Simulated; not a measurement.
Gas-phase electronic energies from the program, PBE0-D4/def2-TZVP geometries. CBS: MP2 limit from def2 TZ/QZ plus the TZ coupled-cluster correction, frozen cores. Functionals use def2-TZVPP. For Se outer-core shells are correlated without core-valence functions, which leaves a few kJ/mol of doubt a bond. Scalar relativity is left out up to krypton. One conformer a species, not always the lowest.

`[SiH3]C=[Se]` + `F[CH2][AlH2]` → `F[CH2][AlH][SiH3]` + `C=[Se]`  (formal exchange of groups at the Si–C bond)

(1) Is it downhill or uphill in electronic energy at CCSD(T)/CBS, and by how much? (An estimate is asked.)

(2) What do these levels give: PBE-D4, revPBE-D4, B97M-V, ωB97X-V, PBE, BHLYP? (Estimate.)

Largest T1 diagnostic among the species: 0.015.

Answers

(1) The calculation gave: Downhill: ΔE = -6.8 kJ/mol.

(2) The program gave: PBE-D4 -17.4, revPBE-D4 -14.4, B97M-V -2.2, ωB97X-V -8.8, PBE -18.8, BHLYP -6.0 kJ/mol.

From BLYP to BHLYP (50 % exact exchange), in def2-TZVPP and without D4, ΔE moves by +4.0 kJ/mol. Leaving LDA and LC-ωPBE aside and taking each functional with its dispersion term where it has one, the values spread over 15.2 kJ/mol, from PBE-D4 to B97M-V. LDA lies +4.1 kJ/mol from PBE without D4.

Wall times of runs on species here (4 to 10 atoms): revPBE-D4/def2-TZVPP single point (4 runs), 0.45 to 3.6 s each; PBE0-D4/def2-TZVP vibrational analysis (4 runs), 11 s to 2.8 min each. They ran on 2 to 4 threads of Arm Neoverse V1 or Intel Xeon at 2.7 GHz. The hosts were shared, so the times are rough. The program was a development build.
